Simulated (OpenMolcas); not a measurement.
Pa3+ in a point-charge field

Pa3+ among 8 point charges of -1.5 e arranged as a square antiprism (D4d), 2.24 Å from the ion, with a polar angle of 63.0° against the regular 57.3°. The active orbitals were held to one l.

- Program: OpenMolcas 26.06
- Method: CASSCF
- Basis: ANO-RCC-VDZP [8s7p5d3f1g]
- Scalar Hamiltonian: DKH2, point nucleus
- Active space: 2 electrons in 7 orbitals (5f)
- State averaging: 2S+1 = 3 even, 21 roots; 2S+1 = 1 even, 27 roots kept (CI in the orbitals of an earlier block)
- Spin-orbit coupling: state interaction with AMFI integrals over the reference wave functions

The lowest spin-free states, above the lowest:

| State | Degeneracy | E (cm-1) | Free-ion L (%) |
| --- | --- | --- | --- |
| 2S+1 = 3 | 1 | 0.0 | H (78) |
| 2S+1 = 3 | 2 | 1524 | H (79) |
| 2S+1 = 3 | 2 | 4451 | H (91) |
| 2S+1 = 3 | 2 | 5495 | H (84) |
| 2S+1 = 3 | 2 | 7528 | H (100) |
| 2S+1 = 1 | 2 | 7683 | G (81) |
| 2S+1 = 1 | 2 | 8250 | G (79) |
| 2S+1 = 1 | 1 | 9010 | G (75) |
| 2S+1 = 3 | 2 | 9744 | F (84) |
| 2S+1 = 3 | 2 | 10786 | F (91) |
| 2S+1 = 1 | 2 | 11290 | G (98) |
| 2S+1 = 3 | 2 | 11465 | F (61) |
| 2S+1 = 1 | 2 | 13200 | G (99) |
| 2S+1 = 3 | 2 | 13248 | H (100) |
| 2S+1 = 3 | 1 | 14225 | F (74) |
| 2S+1 = 1 | 1 | 16081 | I (81) |
| 2S+1 = 1 | 2 | 17516 | I (87) |
| 2S+1 = 1 | 2 | 18000 | D (66) |
| 2S+1 = 1 | 2 | 19714 | I (76) |
| 2S+1 = 1 | 2 | 21885 | I (98) |

The lowest levels with spin-orbit coupling:

| E (cm-1) | Degeneracy | 2S+1 | J | |mJ| (%) | g |
| --- | --- | --- | --- | --- | --- |
| 0.0 | 1 | 3 | 3.70 | 0 (100) |  |
| 811.8 | 2 | 3 | 3.87 | 1 (100) | 0.00 0.00 2.62 |
| 2770 | 2 | 3 (89 %) | 3.95 | 2 (100) | 0.00 0.00 4.20 |
| 4908 | 1 | 3 | 4.63 | 0 (100) |  |
| 5200 | 2 | 3 | 4.03 | 3 (100) | 0.00 0.00 5.51 |
| 5584 | 2 | 3 | 4.75 | 1 (100) | 0.00 0.00 2.00 |
| 6883 | 2 | 3 | 4.65 | 2 (100) | 0.00 0.00 3.89 |
| 7522 | 1 | 3 (88 %) | 5.28 | 0 (100) |  |
| 8335 | 2 | 3 (90 %) | 4.37 | 4 (100) | 0.00 0.00 8.21 |
| 8586 | 2 | 3 (82 %) | 5.08 | 1 (100) | 0.00 0.00 1.55 |
| 9228 | 2 | 3 (85 %) | 3.13 | 2 (100) | 0.00 0.00 3.08 |
| 9255 | 2 | 3 | 4.87 | 3 (100) | 0.00 0.00 5.98 |
| 10737 | 2 | 3 (76 %) | 4.38 | 2 (100) | 0.00 0.00 3.68 |
| 11444 | 2 | 3 | 2.46 | 1 (100) | 0.00 0.00 0.72 |
| 11735 | 2 | 3 (85 %) | 4.56 | 3 (100) | 0.00 0.00 6.38 |
| 11927 | 1 | 3 (88 %) | 2.73 | 0 (100) |  |
| 12474 | 2 | 3 | 4.90 | 4 (100) | 0.00 0.00 7.95 |
| 13086 | 2 | 3 (58 %) | 4.91 | 2 (100) | 0.00 0.00 3.80 |
| 13196 | 2 | 1 (55 %) | 4.52 | 1 (100) | 0.00 0.00 1.82 |
| 13567 | 2 | 3 (85 %) | 4.71 | 4 (100) | 0.00 0.00 8.94 |

Powder χT (cm3 K/mol): 0.00354 at 2 K, 0.0177 at 10 K, 0.0885 at 50 K, 0.177 at 100 K, 0.353 at 200 K, 0.517 at 300 K. The effective moment at 300 K is 2.828 √(χT) = 2.03 μB.

Hund's rules give f2 the level 3H4 with g = 0.800, so an isolated free-ion multiplet has χT = g² J(J+1) / 8 = 1.600 cm3 K/mol. The computed 0.517 at 300 K differs by -68 %, through the field's splitting, the mixing of terms and any other multiplet in reach.

Point charges carry no covalency, so the field is a model and not that of real ligands. An unlabelled pair can be two single states that coincide in this model. The first state left out of the spin-orbit step lies near 52000 cm-1 above the lowest spin-free state of the reference (among the parities and spins computed), and the lists stop at four fifths of that energy or lower. No measured value stands beside these numbers.

A state without a sure symmetry label is named by its multiplicity alone. With an even number of electrons the g values are those of a degenerate or nearly degenerate non-Kramers pair.

The OpenMolcas run behind this took 13 s of wall time on one thread of Arm Neoverse V1. The command was `OMP_NUM_THREADS=1 MOLCAS_MEM=2252 MOLCAS_PROJECT=a pymolcas a.inp > a.log`. The host was shared with other jobs.
